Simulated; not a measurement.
Species: Hf3+. Configuration: [Kr] 4d10 4f14 5s2 5p5.75 5d1 5f0.25 (fractional occupations, a model configuration).

Method: scalar-relativistic Kohn-Sham, r2SCAN, spin-polarised, spherical densities, finite nucleus; open shells are filled with parallel spins first (spin-orbit coupling, left out, can overturn this in heavy ions); meta-GGA in the generalised Kohn-Sham scheme; Fermi nuclear charge, rms radius 5.347 fm; computed with a radial shooting solver on a logarithmic mesh with Libxc functionals.

Energy parts (hartree):
total: -15075.6706
kinetic: 16514.0122
electron-nucleus: -37113.3412
Hartree: 5830.9428
exchange-correlation: -307.2843

Orbitals (lengths in bohr, moments of r in powers of bohr; r(max) is where P^2 peaks; r(90%) holds 90 % of the orbital's charge):
orbital  occ.  eigenvalue (hartree)       <r^4>   <1/r>  r(90%)   r(max)
1s up       1             -2402.839   6.631e-07   83.78  0.0345  0.01190
1s down     1             -2402.838   6.631e-07   83.78  0.0345  0.01190
2s up       1             -412.7669   0.0001008   19.58   0.125  0.06804
2s down     1             -412.7641   0.0001008   19.58   0.125  0.06804
2p up       3             -362.4897  0.00007828   17.85   0.117  0.05567
2p down     3             -362.4870  0.00007828   17.85   0.117  0.05567
3s down     1             -95.24105    0.003719   7.255   0.306   0.1919
3s up       1             -95.24087    0.003720   7.255   0.306   0.1919
3p up       3             -80.14722    0.003981   6.721   0.312   0.1896
3p down     3             -80.14699    0.003981   6.721   0.312   0.1896
3d up       5             -62.25241    0.003100   6.349   0.293   0.1548
3d down     5             -62.25089    0.003100   6.349   0.293   0.1548
4s up       1             -20.25931     0.08909   3.061   0.672   0.4375
4s down     1             -20.25716     0.08910   3.061   0.672   0.4375
4p up       3             -15.28644      0.1186   2.789   0.723   0.4582
4p down     3             -15.28460      0.1186   2.789   0.723   0.4582
4d up       5              -8.82648      0.1801   2.472   0.804   0.4713
4d down     5              -8.82400      0.1797   2.473   0.803   0.4713
5s up       1              -3.62699       3.052   1.172    1.63    1.016
5s down     1              -3.59511       3.004   1.177    1.62    1.014
5p up       3              -2.43532       5.813  0.9897    1.92    1.154
5p down  2.75              -2.39375       5.676  0.9961    1.91    1.150
4f up       7              -1.72286      0.8696   1.921    1.14   0.4560
4f down     7              -1.71460      0.8240   1.928    1.13   0.4558
5d up       1              -1.06732       28.13  0.6795    2.86    1.538
5d down     0              -1.00625       27.22  0.6881    2.83    1.520
6s up       0              -0.97843       105.7  0.4620    3.96    2.531
6s down     0              -0.90868       107.0  0.4617    3.97    2.536
6p up       0              -0.73044       232.5  0.3736    4.83    3.085
6d up       0              -0.45434       921.5  0.2696    6.80    4.512
5f up    0.25              -0.37675       911.1  0.2545    6.86    4.157

The highest occupied level is 5f up at -10.252 eV. The configuration is held as typed, so some empty levels lie below it. Spin moment in Bohr magnetons: 1.5. The spin density at the nucleus is -6.319 e/bohr^3 (1s -0.344, 2s -0.356, 3s 0.562, 4s 1.066, 5s -7.246). The density falls to 0.001 e/bohr^3 at r = 3.40 bohr. The electron density at the nucleus is 1.282e+06 e/bohr^3 (large components only).

Run time: the run behind this took 0.31 s (wall time) on one thread (processor not recorded).
